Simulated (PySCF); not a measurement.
# NMR data sheet: 1,2-difluorobenzene

* Formula: C6H4F2
* SMILES: Fc1ccccc1F
* InChI: InChI=1S/C6H4F2/c7-5-3-1-2-4-6(5)8/h1-4H
* Point group of the computed structure: C2v
* Degrees of unsaturation: 4
* Carbon signals: 3
* Proton signals: 2

Structure with atom numbers: `[F:1][c:2]1[cH:3][cH:4][cH:5][cH:6][c:7]1[F:8]`. Each H is labelled by its parent atom.

[PySCF 2.14: geometry: GFN2-xTB; PBE0/pcSseg-1 with gauge-including orbitals; equivalent nuclei averaged; no solvent model; a single conformation; non-relativistic]

References, each an isolated molecule treated in the same way: 1H (σ = 31.72 ppm), 13C (σ = 186.93 ppm) against TMS; 19F (σ = 170.95 ppm) vs CFCl3.

| carbon | δC, type | δH (multiplicity) | HMBC from (2–3 bonds) | span of the C tensor (ppm) |
| --- | --- | --- | --- | --- |
| C2/C7 | 160.7, C | – | H(C3)/H(C6), H(C4)/H(C5) | 127 |
| C3/C6 | 124.5, CH | 7.50 (m) | H(C4)/H(C5) | 190 |
| C4/C5 | 129.7, CH | 7.36 (m) | H(C3)/H(C6), H(C4)/H(C5) | 225 |

Other nuclei:
```
atoms  nucleus    environment  δ (ppm)  σ (ppm)
F1/F8      19F  aryl fluorine   -143.4    314.3
```

1. Carbon types of the structure: 2 × C, 4 × CH, which accounts for all hydrogens.
2. δC 160.7: aromatic carbon bearing fluorine; the electronegative substituent deshields the carbon that carries it.
3. δC 129.7, 124.5: aromatic CH.
4. δH 7.50, 7.36: hydrogen on an aromatic CH; aromatic region.

Splittings by 19F in the carbon and heteronuclear signals aren't shown, as no couplings were computed. Shifts are as computed. Against solution values, carbons near 30 ppm lie about +3 ppm off and those near 130 ppm about +5 ppm. Of 246 compounds with measured shifts, 49 miss one by over three times the rms of a fit or turn the order of signals round; such compounds aren't used in these exercises. Unscaled 19F shifts against computed CFCl3 carry errors that often reach 10 to 50 ppm. Multiplicities follow the n + 1 count of equivalent neighbours, as no J values were calculated; m marks all less simple cases, F and P coupling included.

The PBE0/pcSseg-1 NMR shielding run behind this (12 atoms in its input) took 16 s (wall time) on one thread (processor not recorded).
